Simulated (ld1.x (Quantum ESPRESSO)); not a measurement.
The numbers below are computed, except where a source is named.
## Pseudopotentials across the periodic table

Generated with ld1.x 7.5 (TM, RRKJ, ultrasoft, PAW), atompaw 4.2 or ONCVPSP 4.0.1. The cutoff is in Ry: for ld1.x and atompaw files where the sum of valence levels is converged to 10 mRy in a Bessel basis, for ONCV files where the hardest occupied wave has 1 mHa per electron of residual kinetic energy. The error is the largest all-electron minus pseudo excitation energy over each file’s own test configurations (ionisations up to +4, promotions, holes and added fractions of an electron), all of which were solved. The labels leave out finer settings (local radius, basis sizes, second energies), which also bear on the numbers. Spin-polarised tests are not counted. The rows are a selection from randomly drawn settings: files with unsolved tests, undetermined cutoffs or missed reference levels are left out.

A true bound ghost makes a file unfit for plane-wave use even where its test errors are small: the radial tests pick states by their node count and pass the ghost by.

| element | potential | cutoff (Ry) | largest error (meV) | bound ghosts |
| --- | --- | --- | --- | --- |
| O | TM, PW91, scalar-relativistic, rc 0.95/1.25/0.95 (spd), local s, core correction yes, reference 2s2 2p4 | 90 | +1224 | none |
| I | TM, LDA (PZ), fully relativistic, rc 1.85/1.75/2.00 (spd), local smoothed, core correction yes, reference 5s1.75 5p5.25 | 35 | -61 | s |
| Hf | ultrasoft, BLYP, fully relativistic, rc 2.70/4.26/2.95 (spd), local smoothed, core correction no, reference 5d2 6s1.5 6p0.5 | 10 | +273 | none |
| Ta | TM, PBE, fully relativistic, rc 2.20/3.25/2.90 (spd), local smoothed, core correction no, reference 5d3 6s1.5 6p0.5 | 21 | +181 | none |
| Au | TM semilocal, Wu–Cohen, scalar-relativistic, rc 1.12/1.50/2.00 (spd), local p, core correction yes, reference 5s2 5p6 5d9 6s0 6p0 | 140 | +473 | none |
| Pb | ultrasoft, PBEsol, fully relativistic, rc 2.25/2.90 (sp), local smoothed, core correction no, reference 6s2 6p2 | 6 | +83 | none |
| Np | RRKJ, PBE, fully relativistic, rc 3.30/2.45/2.80/1.80 (spdf), local s, core correction no, reference 5f4 6p6 6d1 7s2 7p0 | 70 | -741 | none |

Fill in the row for Cu: PAW, PBE, scalar-relativistic, rc 2.55/3.95/0.85 (spd), local smoothed, core correction yes, reference 3d10 4s0.5 4p0.5.

cutoff 200 Ry, largest error -56 meV, bound ghosts: s.

Fill in the row for Np: TM, PBE, fully relativistic, rc 3.20/4.20/3.75/1.50 (spdf), local smoothed, core correction no, reference 5f4 6d1 7s1.75 7p0.

cutoff 100 Ry, largest error +170 meV, bound ghosts: s, p3/2, p1/2.

Time and hardware: 9 timed runs behind this took 1.4 to 7.6 s of wall time each (median 2 s), on one thread (processor not recorded).
